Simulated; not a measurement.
Consider the silylene formation by 1,1-elimination: `CO[Si](O)(O)O` → `OO` + `CO[Si]O`.

Calculated with an electronic-structure code (gas phase, PBE0-D4/def2-TZVP geometries, no zero-point term in ΔE). CCSD(T)/CBS is the MP2 limit (def2-TZVPP, def2-QZVPP) plus CCSD(T) − MP2 in def2-TZVPP, frozen cores. This one scheme is used for every species. DFT in def2-TZVPP. HSE06 is defined as in plane-wave codes. One conformer a species, not always the lowest.

| level | ΔE (kJ/mol) | difference from CCSD(T)/CBS |
| --- | --- | --- |
| revPBE-D4 | 642.3 | -66.9 |
| BLYP-D4 | 640.9 | -68.3 |
| B97M-V | 694.5 | -14.7 |
| HSE06-D4 | 689.9 | -19.3 |
| CAM-B3LYP-D4 | 699.9 | -9.3 |
| revPBE | 616.1 | -93.1 |
| BHLYP | 715.1 | 5.9 |
| HF/def2-SVP | 701.6 | -7.6 |
| CCSD/def2-SVP | 656.4 | -52.8 |
| MP2/def2-TZVPP | 731.3 | 22.1 |
| CCSD(T)/CBS | 709.2 | 0 |

Largest T1 diagnostic among the species: 0.014.

From r2SCAN to r2SCAN0 (25 % exact exchange), in def2-TZVPP and without D4, ΔE moves by +23.4 kJ/mol. At CCSD(T), def2-SVP lies −61.3 kJ/mol from the extrapolated value and def2-TZVPP −11.6 kJ/mol.

CCSD(T)/CBS has its own doubt, a few kJ/mol and more with outer-core shells, so smaller differences from it don't rank the levels.

Wall-clock times of runs on species here (4 to 12 atoms): BLYP-D4/def2-TZVPP single point (3 runs), 0.45 to 2.2 s each; PBE0-D4/def2-TZVP vibrational analysis (3 runs), 4 s to 3.2 min each. They ran on 2 to 4 threads of Arm Neoverse V2 (where recorded). Some hosts were shared, and the program was a development build.
